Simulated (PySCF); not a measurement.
Record of a relaxation.

3-bromothiophene, C4H3BrS.
Atom-mapped SMILES: `[Br:1][c:2]1[cH:3][cH:4][s:5][cH:6]1` (hydrogens: H7 on C3; H8 on C4; H9 on C6)

Method: PySCF, PBE0-D3(BJ)/def2-SVP geometry optimisation, gas phase; density fitting, grid level 1; the optimiser is geomeTRIC in internal coordinates, started from a GFN2-xTB structure with every atom displaced at random (about 0.01 Å). The frame can shift and turn from step to step; on so coarse a grid that alone can change the energy by a few meV, and forces under 0.02 eV/Å are noise.

Step 0: E = -85046.4766 eV, largest atomic force 2.958 eV/Å
```
atom  x, y, z in Å  |  force x, y, z in eV/Å
Br1     2.418   -1.352   -0.392   -0.780   0.521   0.134
C2      0.828   -0.305   -0.115    0.865  -0.344  -0.140
C3     -0.485   -0.865   -0.129    2.360  -0.790  -0.216
C4     -1.381    0.079    0.105   -2.736   1.081   0.307
S5     -0.747    1.638    0.322    0.215   0.328   0.074
C6      0.844    1.043    0.116    0.084  -0.264  -0.024
H7     -0.649   -1.908   -0.288   -0.368  -0.772  -0.127
H8     -2.461   -0.048    0.154   -0.089  -0.032   0.002
H9      1.692    1.699    0.193    0.449   0.272  -0.011
```

Step 1: E = -85046.5271 eV, largest atomic force 0.634 eV/Å
```
atom  x, y, z in Å  |  force x, y, z in eV/Å
Br1     2.193   -1.176   -1.144    0.386  -0.200   0.144
C2      0.833   -0.296   -0.221   -0.218   0.122  -0.286
C3     -0.461   -0.874   -0.085   -0.397   0.249  -0.137
C4     -1.389    0.056    0.318    0.489  -0.302   0.267
S5     -0.657    1.574    0.642   -0.014   0.132   0.006
C6      0.894    1.020    0.154   -0.120  -0.054   0.121
H7     -0.691   -1.913   -0.317   -0.001   0.020  -0.064
H8     -2.447   -0.097    0.505   -0.129   0.004   0.032
H9      1.756    1.683    0.155    0.004   0.028  -0.083
```

Step 2: E = -85046.5862 eV, largest atomic force 0.420 eV/Å
```
atom  x, y, z in Å  |  force x, y, z in eV/Å
Br1     2.306   -1.199   -0.998   -0.215  -0.005   0.110
C2      0.814   -0.297   -0.289   -0.139   0.367  -0.148
C3     -0.495   -0.850   -0.166    0.110  -0.198   0.221
C4     -1.376    0.051    0.371   -0.119  -0.097  -0.106
S5     -0.655    1.580    0.661    0.139  -0.209   0.019
C6      0.868    1.015    0.108    0.254   0.117   0.054
H7     -0.743   -1.880   -0.418   -0.032   0.006  -0.022
H8     -2.424   -0.113    0.622   -0.013   0.005  -0.079
H9      1.737    1.670    0.116    0.016   0.014  -0.049
```

Step 3: E = -85046.5975 eV, largest atomic force 0.292 eV/Å
```
atom  x, y, z in Å  |  force x, y, z in eV/Å
Br1     2.265   -1.236   -0.968    0.040   0.029  -0.040
C2      0.803   -0.266   -0.304    0.117  -0.133  -0.108
C3     -0.490   -0.850   -0.167    0.123   0.046   0.098
C4     -1.378    0.038    0.372   -0.012   0.079   0.033
S5     -0.643    1.557    0.693   -0.132   0.183   0.022
C6      0.883    1.041    0.103   -0.162  -0.239   0.043
H7     -0.728   -1.881   -0.430    0.021   0.021  -0.036
H8     -2.430   -0.126    0.607    0.031   0.038  -0.012
H9      1.749    1.700    0.100   -0.027  -0.025   0.000
```

Step 4: E = -85046.6031 eV, largest atomic force 0.059 eV/Å
```
atom  x, y, z in Å  |  force x, y, z in eV/Å
Br1     2.273   -1.218   -0.997   -0.001  -0.005   0.003
C2      0.808   -0.277   -0.300    0.016  -0.002   0.057
C3     -0.485   -0.855   -0.147   -0.032   0.006  -0.046
C4     -1.377    0.044    0.370   -0.005  -0.025   0.037
S5     -0.648    1.566    0.685    0.006  -0.013  -0.030
C6      0.877    1.027    0.114    0.018   0.035  -0.011
H7     -0.727   -1.884   -0.413   -0.006   0.004  -0.016
H8     -2.433   -0.113    0.588    0.002  -0.003   0.009
H9      1.743    1.686    0.106    0.003   0.003  -0.004
```

Step 5: E = -85046.6035 eV, largest atomic force 0.034 eV/Å
```
atom  x, y, z in Å  |  force x, y, z in eV/Å
Br1     2.274   -1.221   -0.989    0.003  -0.004   0.005
C2      0.810   -0.278   -0.295   -0.009   0.009  -0.016
C3     -0.486   -0.854   -0.151   -0.004  -0.019   0.025
C4     -1.377    0.042    0.374    0.014   0.007  -0.030
S5     -0.650    1.567    0.679    0.007  -0.001   0.025
C6      0.878    1.028    0.113   -0.008   0.007  -0.005
H7     -0.729   -1.880   -0.424    0.001  -0.002   0.000
H8     -2.432   -0.116    0.596   -0.003   0.002  -0.004
H9      1.743    1.688    0.104    0.000   0.002  -0.001
```

Step 6: E = -85046.6036 eV, largest atomic force 0.020 eV/Å
```
atom  x, y, z in Å  |  force x, y, z in eV/Å
Br1     2.274   -1.222   -0.987    0.001   0.002   0.001
C2      0.809   -0.278   -0.296    0.001   0.002  -0.012
C3     -0.486   -0.854   -0.152    0.005   0.015   0.013
C4     -1.376    0.043    0.372   -0.016  -0.006   0.002
S5     -0.649    1.566    0.684    0.000  -0.007  -0.011
C6      0.877    1.028    0.112    0.008  -0.005   0.006
H7     -0.729   -1.881   -0.424    0.000   0.002  -0.001
H8     -2.431   -0.115    0.593   -0.001   0.000   0.000
H9      1.742    1.689    0.103    0.002  -0.002   0.002
```

Problem. Summarise the path.

Solution. The energy falls by 0.1270 eV from step 0 to step 6; nine tenths of that is first reached at step 3. It falls at every step. The largest force goes from 2.958 to 0.020 eV/Å. Among the bonds Br1–C2 changes most, from 1.924 to 1.875 Å; the atoms move by 0.029 Å rms after alignment.

What follows is the cost of the whole optimisation. The run took 45 s on one thread, Arm Neoverse V1 (aarch64), shared host, and the process peaked at 0.50 GiB of memory.
